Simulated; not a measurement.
Harmonic frequencies (cm⁻¹) at PBE0-D4/def2-TZVP from the program: 140, 222, 303, 363, 431, 485, 578, 695, 736, 757, 909, 969, 1072, 1576, 1940, 2274, 3622, 3722.

Each molecule was computed in one conformer, which needn't be the lowest.

Q: Which molecule is it?
A. `O=C=N[SiH2]O`
B. `N[SiH]1OC1=O`
C. `OC1=N[SiH]1O`
D. `N=C1O[SiH]1O`

A: B.

Wall times of runs on species here: PBE0-D4/def2-TZVP vibrational analysis (4 runs), 94 s to 2.4 min each. They ran on 2 threads of various Arm Neoverse and Intel Xeon processors. Shared hosts; development build.
